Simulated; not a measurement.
Consider the cleavage of the Ga–Si bond: `[CH3][Ga]([F])[SiH3]` + CH₃SH → `C[S][Ga]([CH3])[F]` + SiH₄.

Computed with an electronic-structure code on PBE0-D4/def2-TZVP structures; ΔE is electronic, products minus reactants. CCSD(T)/CBS adds triple-zeta CCSD(T) − MP2 to the extrapolated MP2 energy (def2 sets, frozen cores). This one scheme is used for every species. DFT in def2-TZVPP. For Ga outer-core shells are correlated without core-valence functions, which leaves a few kJ/mol of doubt a bond. Scalar relativity is left out up to krypton. One conformer a species, not always the lowest.

```csv
level,ΔE (kcal/mol)
r2SCANh-D4,-16.8
HF/def2-SVP,-18.4
```

(1) What does CCSD(T)/CBS give? (Best estimate.)

Largest T1 diagnostic among the species: 0.014.

## Answers

(1) The program gave: -17.1 kcal/mol. The listed levels differ from it by 0.3, -1.3 kcal/mol.

From BLYP to BHLYP (50 % exact exchange), in def2-TZVPP and without D4, ΔE moves by −2.1 kcal/mol. At CCSD(T), def2-SVP lies −0.9 kcal/mol from the extrapolated value and def2-TZVPP −0.1 kcal/mol.

CCSD(T)/CBS has its own doubt, a few kJ/mol and more with outer-core shells, so smaller differences from it don't rank the levels.

Wall times of runs on species here (5 to 11 atoms): PBE0-D4/def2-TZVPP single point (4 runs), 0.35 to 3.2 s each; PBE0-D4/def2-TZVP vibrational analysis (4 runs), 7.5 s to 2.2 min each. They ran on 2 to 4 threads of AMD EPYC 9R45 or Intel Xeon 6975P-C (where recorded). Some hosts were shared, and the program was a development build.
